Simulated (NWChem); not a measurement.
System: CH₄BClF₂O; SMILES of its parts CO.FB(Cl)F

Here is an NWChem input.

```
start job
memory heap 200 mb stack 900 mb global 1100 mb
geometry units angstroms noautoz
  B      0.487963    -0.316515     0.064923
  F      0.746053    -0.018051     1.360958
  F      1.573089    -0.629649    -0.677202
  Cl    -0.989354    -1.338819    -0.192732
  C     -0.855106     1.987069     0.080725
  O      0.085886     1.155790    -0.604925
  H     -0.459102     2.301862     1.055704
  H     -1.748228     1.367676     0.222583
  H     -1.094726     2.850515    -0.552894
  H      0.914844     1.617342    -0.801049
end
basis spherical
  B library def2-svp
  F library def2-svp
  Cl library def2-svp
  C library def2-svp
  O library def2-svp
  H library def2-svp
end
dft
  xc b3lyp
  iterations 150
  mulliken
end
task dft energy
```

NWChem printed, in part:

```
             Northwest Computational Chemistry Package (NWChem) 7.3.0
             --------------------------------------------------------

 C1  symmetry detected

                             Geometry "geometry" -> ""
                             -------------------------

 Output coordinates in angstroms (scale by  1.889725989 to convert to a.u.)

  No.       Tag          Charge          X              Y              Z
 ---- ---------------- ---------- -------------- -------------- --------------
    1 B                    5.0000     0.51202254    -0.27251510     0.07591539
    2 F                    9.0000     0.82753834     0.12349770     1.33250664
    3 F                    9.0000     1.56780639    -0.58531987    -0.70752221
    4 Cl                  17.0000    -0.92556813    -1.37550906    -0.02749873
    5 C                    6.0000    -0.93928371     1.96388947     0.02311334
    6 O                    8.0000     0.00132286     1.13190621    -0.66221123
    7 H                    1.0000    -0.50506300     2.36089345     0.95065744
    8 H                    1.0000    -1.79161250     1.31566628     0.25716594
    9 H                    1.0000    -1.25611444     2.77121462    -0.64939999
   10 H                    1.0000     0.79435229     1.61626812    -0.93637196

 Effective nuclear repulsion energy (a.u.)     315.9778104892

                                 NWChem DFT Module
                                 -----------------

 Summary of "ao basis" -> "ao basis" (spherical)
 ------------------------------------------------------------------------------
       Tag                 Description            Shells   Functions and Types
 ---------------- ------------------------------  ------  ---------------------
 B                          def2-svp                 6       14   3s2p1d
 F                          def2-svp                 6       14   3s2p1d
 Cl                         def2-svp                 8       18   4s3p1d
 C                          def2-svp                 6       14   3s2p1d
 O                          def2-svp                 6       14   3s2p1d
 H                          def2-svp                 3        5   2s1p

            General Information
            -------------------
          SCF calculation type: DFT
          Wavefunction type:  closed shell.
          No. of atoms     :    10
          No. of electrons :    58
           Alpha electrons :    29
            Beta electrons :    29
          Charge           :     0
          Spin multiplicity:     1
          Use of symmetry is: off; symmetry adaption is: off
          Maximum number of iterations: 150
          AO basis - number of functions:   108
                     number of shells:    50
          Convergence on energy requested:  1.00D-06
          Convergence on density requested:  1.00D-05
          Convergence on gradient requested:  5.00D-04

              XC Information
              --------------
                         B3LYP Method XC Potential
                     Hartree-Fock (Exact) Exchange  0.200
                        Slater Exchange Functional  0.800 local
                    Becke 1988 Exchange Functional  0.720 non-local
              Lee-Yang-Parr Correlation Functional  0.810
                  VWN I RPA Correlation Functional  0.190 local

             Grid Information
             ----------------
          Grid used for XC integration:  medium
          Radial quadrature: Mura-Knowles
          Angular quadrature: Lebedev.
          Tag              B.-S. Rad. Rad. Pts. Rad. Cut. Ang. Pts.
          ---              ---------- --------- --------- ---------
          B                   0.85       49          10.0       434
          F                   0.50       49          11.0       434
          Cl                  1.00       88          11.0       590
          C                   0.70       49           9.0       434
          O                   0.60       49           8.0       434
          H                   0.35       45          11.0       434
          Grid pruning is: on
          Number of quadrature shells:   513
          Spatial weights used:  Erf1

      Superposition of Atomic Density Guess
      -------------------------------------

 Sum of atomic energies:        -796.72561703

      Non-variational initial energy
      ------------------------------

 Total energy =    -798.793841
 1-e energy   =   -1729.895031
 2-e energy   =     615.123379
 HOMO         =      -0.405983
 LUMO         =       0.087768

     ---------------------------------------------
      Total Density - Mulliken Population Analysis
     ---------------------------------------------

    Atom       Charge   Shell Charges
 -----------   ------   -------------------------------------------------------
    1 B    5     4.08   1.99  0.66  0.04  0.97  0.21  0.22
    2 F    9     9.43   1.99  1.15  0.74  3.52  2.03  0.00
    3 F    9     9.42   1.99  1.15  0.73  3.52  2.02  0.00
    4 Cl  17    17.39   2.00  1.99  1.22  0.71  5.94  2.18  3.34  0.01
    5 C    6     5.86   1.99  0.92  0.22  1.83  0.86  0.04
    6 O    8     8.41   1.99  1.07  0.61  2.92  1.82  0.01
    7 H    1     0.92   0.69  0.21  0.02
    8 H    1     0.93   0.69  0.21  0.02
    9 H    1     0.92   0.69  0.21  0.02
   10 H    1     0.64   0.52  0.07  0.05

[...]
```

Level: B3LYP/def2-SVP. Structure relaxed at the PBE0/def2-SVP level. B3LYP is NWChem's, with the RPA form of VWN correlation.
